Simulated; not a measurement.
All-electron atom: U XXVI in [Kr] 4d10 4f14 5s2 5p5.

Calculated with a radial shooting solver on a logarithmic mesh with Libxc functionals: non-relativistic Kohn-Sham, LB94 model potential, spin-polarised, spherical densities, point nucleus; open shells are filled with parallel spins first (spin-orbit coupling, left out, can overturn this in heavy ions); relativity is left out, which matters for an element this heavy.

Energy parts (hartree):
| part | energy |
|---|---|
| kinetic | 25460.0216 |
| electron-nucleus | -58799.5480 |
| Hartree | 8324.7553 |
(The LB94 potential has no energy functional, so no total or exchange-correlation energy is given.)

Orbitals (lengths in bohr, moments of r in powers of bohr):
| orbital | occ. | eigenvalue (hartree) | <r^2> | <1/r> |
|---|---|---|---|---|
| 1s up | 1 | -3723.738 | 0.0003603 | 91.48 |
| 1s down | 1 | -3723.737 | 0.0003603 | 91.48 |
| 2s up | 1 | -665.6916 | 0.005528 | 21.70 |
| 2s down | 1 | -665.6861 | 0.005528 | 21.70 |
| 2p up | 3 | -645.1572 | 0.004056 | 21.76 |
| 2p down | 3 | -645.1476 | 0.004056 | 21.76 |
| 3s up | 1 | -185.0242 | 0.03323 | 8.551 |
| 3s down | 1 | -185.0177 | 0.03323 | 8.551 |
| 3p up | 3 | -174.9073 | 0.03029 | 8.522 |
| 3p down | 3 | -174.8999 | 0.03029 | 8.521 |
| 3d up | 5 | -155.9746 | 0.02290 | 8.477 |
| 3d down | 5 | -155.9686 | 0.02290 | 8.476 |
| 4s up | 1 | -63.21768 | 0.1484 | 3.880 |
| 4s down | 1 | -63.21408 | 0.1485 | 3.879 |
| 4p up | 3 | -58.52482 | 0.1485 | 3.810 |
| 4p down | 3 | -58.52167 | 0.1486 | 3.809 |
| 4d up | 5 | -49.77750 | 0.1463 | 3.673 |
| 4d down | 5 | -49.77564 | 0.1464 | 3.672 |
| 4f up | 7 | -37.68226 | 0.1346 | 3.458 |
| 4f down | 7 | -37.68043 | 0.1347 | 3.457 |
| 5s up | 1 | -29.34982 | 0.5428 | 1.965 |
| 5s down | 1 | -29.33125 | 0.5414 | 1.969 |
| 5p up | 3 | -27.36970 | 0.5706 | 1.904 |
| 5p down | 2 | -27.34828 | 0.5692 | 1.908 |
| 5d up | 0 | -23.80495 | 0.6317 | 1.781 |
| 5d down | 0 | -23.77904 | 0.6300 | 1.786 |
| 6s up | 0 | -17.30930 | 1.482 | 1.194 |
| 6s down | 0 | -17.28368 | 1.484 | 1.193 |

The highest occupied level is 5p down at -744.18 eV. For comparison, the ionisation energy in NIST's Atomic Spectra Database is 770 eV (theoretical). In exact Kohn-Sham theory the highest level is minus the ionisation energy; the functional's error, spin-orbit coupling or QED terms that a run lacks, the filling of open shells and the uncertainty of a tabulated value can all part the two. The spin density at the nucleus is -1.335 e/bohr^3 (1s -0.669, 2s 0.652, 3s 0.455, 4s 1.207, 5s -2.981). The density falls to 0.001 e/bohr^3 at r = 1.59 bohr. Spin moment in Bohr magnetons: 1.

The run behind this took 0.22 s of wall time on one thread (processor not recorded).
